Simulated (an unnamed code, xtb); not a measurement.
C2H8ClFSi2: 3 structures ranked

3 gas-phase structures of C2H8ClFSi2, from a drawn sample of its isomers (lower ones may exist). Each was relaxed with GFN2-xTB; where two conformers were screened, the lower at r2SCAN-D4/def2-SVP//GFN2-xTB is listed:

A. `F[SiH2]C[SiH2]CCl`, a singlet
B. `F[Si@H](Cl)CC[SiH3]`, a singlet
C. `F[SiH2]C[C@H]([SiH3])Cl`, a singlet

Estimate their order in r2SCAN-D4/def2-SVP//GFN2-xTB energy at these geometries, lowest first.

Calculated order at r2SCAN-D4/def2-SVP//GFN2-xTB: B (0.0), A (29.5), C (41.5) kcal/mol.

Energies above the lowest of each column, in kcal/mol; the last columns are at r2SCAN-D4/def2-SVP geometries:

```json
{"structure": "B", "GFN2-xTB": "0.0", "HF/STO-3G": "0.0", "r2SCAN-D4/def2-SVP//GFN2-xTB": "0.0", "r2SCAN-D4/def2-SVP": "0.0", "CCSD(T)/def2-SVP + ΔMP2/def2-TZVPP": "0.0"}
{"structure": "A", "GFN2-xTB": "29.7", "HF/STO-3G": "30.1", "r2SCAN-D4/def2-SVP//GFN2-xTB": "29.5", "r2SCAN-D4/def2-SVP": "29.0", "CCSD(T)/def2-SVP + ΔMP2/def2-TZVPP": "28.5"}
{"structure": "C", "GFN2-xTB": "24.0", "HF/STO-3G": "41.1", "r2SCAN-D4/def2-SVP//GFN2-xTB": "41.5", "r2SCAN-D4/def2-SVP": "41.7", "CCSD(T)/def2-SVP + ΔMP2/def2-TZVPP": "41.5"}
```

Every level run on B puts it lowest or level with the lowest. Flexible structures stand in one conformer each, not always the lowest. ΔMP2 is the change of the MP2 energy from the smaller to the larger basis.

Programs: unnamed code, xtb 6.7.1.

Wall time of the runs with 14 atoms in the input: unnamed code (15 runs), 0.18 to 42 s each. They ran on 4 threads of Arm Neoverse V1. The hosts were shared, and the unnamed code was a development build.
